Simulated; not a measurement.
ClLi, charge -2, singlet, geometry from GFN2-xTB of the parent state (such geometries of metal compounds can be far from the true shape) (a state made from the parent by changing its charge) (a gas-phase anion, which may not be bound at this level); HF/6-31G*.

The program was given this input:
Input:
```yaml
crystal:
  periodic: [false, false, false]
  atoms:
    - {symbol: Li, position_ang: [-0.00000000, -0.00000000, -2.03637724]}
    - {symbol: Cl, position_ang: [0.00000000, 0.00000000, 0.35936069]}
basis:
  gaussian:
    orbitals: 6-31G*
hamiltonian:
  xc: hf
total_charge: -2
```

Task: Write the output that the program gives for this input, abridged.

Result: 
```
Functional definition: HF
305 factors; integrals over basis functions are off by at most 5.0e-4 eV
mean field evaluation 1: about -12690.8738 eV, gradient 5.6e1 eV
mean field evaluation 2: about -12690.8614 eV, gradient 5.6e1 eV
mean field evaluation 4: about -12702.9463 eV, gradient 3.6e0 eV
mean field evaluation 8: about -12703.0232 eV, gradient 8.8e-2 eV
mean field evaluation 16: about -12699.8251 eV, gradient 6.9e0 eV
a density is far from that of the atoms, so the factors are made again for it
328 factors; integrals over basis functions are off by at most 4.6e-4 eV
mean field -12703.02330811 eV, -466.8274961545 hartree, gradient 2.1e-5 eV, S^2 0.000000; 0 other end points of the search recorded, 0 dependent functions left out
reference -12703.02330811 eV, -466.8274961545 hartree; 11, 11 occupied and 23, 23 virtual orbitals, 328 factors
Total energy: -12703.02330811 eV, -466.8274961545 hartree
```
